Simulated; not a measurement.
The numbers below are computed, except where a source is named.
Coulomb parameter of the 3d shell of the iron ion Fe+ in the model configuration [Ar] 3d4 4s1 4p2, as a second difference U = [E(n + 1) + E(n - 1) - 2 E(n)] / (1)^2 with all orbitals relaxed. "Bare": the charge of the atom changes with n. "Screened": the 4p shell takes up the change at fixed total charge, which measures U(3d,3d) + U(4p,4p) - 2 U(3d,4p). Level of theory: Dirac Kohn-Sham, PBEsol, spin-unpolarised, spherical densities, finite nucleus; open shells are shared between the two j in proportion to 2j + 1; Fermi nuclear charge, rms radius 3.7377 fm (a radial shooting solver on a logarithmic mesh with Libxc functionals). Estimate both.

Answer. U(bare) = 16.716 eV, U(screened by 4p) = 6.385 eV, against the Slater integral F0(3d,3d) = 26.246 eV with frozen orbitals.

Run times: 5 timed runs behind this took 0.06 to 0.08 s of wall time each (median 0.07 s), on one thread (processor not recorded).
